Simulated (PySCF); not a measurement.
Isotope clusters of molecular radical cations, worked from isotope masses and abundances (centroid m/z, relative intensity):

1. 154.0447 (100.0), 155.0477 (9.6), 156.0416 (5.1), 157.0445 (0.4)
2. 102.0859 (100.0), 103.0875 (10.6), 104.0836 (3.8)
3. 83.0413 (24.6), 84.0378 (100.0), 85.0413 (3.5), 86.0422 (0.5)
4. 113.0835 (100.0), 114.0866 (7.0), 115.0887 (0.4)

Lines and terms under 0.3 % are left out. Candidates, as SMILES:
A. `C[S@@](=O)Cc1ccccc1`
B. `OB(O)C1C=C1`
C. `CCCCC[SiH3]`
D. `CCO[C@H](C#N)CC`

Q: Match clusters and compounds, and give each formula.

A: 
1 = A, C8H10OS, monoisotopic mass of the neutral 154.0452 u; relative to that species, one 13C gives 8.7 % at +1, one 33S gives 0.8 % at +1 and one 34S gives 4.5 % at +2.
2 = C, C5H14Si, monoisotopic mass of the neutral 102.0865 u; relative to that species, one 13C gives 5.4 % at +1, one 29Si gives 5.1 % at +1 and one 30Si gives 3.3 % at +2.
3 = B, C3H5BO2, monoisotopic mass of the neutral 84.0383 u; relative to that species, one 10B gives 24.8 % at -1, one 13C gives 3.2 % at +1 and one 18O gives 0.4 % at +2.
4 = D, C6H11NO, monoisotopic mass of the neutral 113.0841 u; relative to that species, one 13C gives 6.5 % at +1 and one 15N gives 0.4 % at +1.

Q: What is the mean mass of the whole cluster 4, and how does it compare with the molar mass?

A: 113.157 u over all lines, faint ones too (the ion lacks one electron, 0.0005 u); standard atomic weights give 113.160 g/mol for C6H11NO.

Q: Give the exact less the nominal mass of each, in mDa.

A: C8H10OS +45.2, C3H5BO2 +38.3, C5H14Si +86.5, C6H11NO +84.1 (neutral, monoisotopic).

Abundances used (%; other tables differ somewhat): 12C 98.93, 13C 1.07; 32S 94.93, 33S 0.76, 34S 4.29, 36S 0.02; 16O 99.757, 17O 0.038, 18O 0.205; 1H 99.9885, 2H 0.0115; 28Si 92.2297, 29Si 4.6832, 30Si 3.0872; 10B 19.9, 11B 80.1; 14N 99.632, 15N 0.368.

A cluster can't tell isomers apart.

Masses and patterns are calculated from tabulated isotope masses and abundances.

Run times: 4 timed runs behind this (inputs of 11 to 20 atoms) needed 22 s to 3.8 min of wall time each, on one thread of Arm Neoverse V1 (where recorded). Some hosts were shared, so the times are rough.
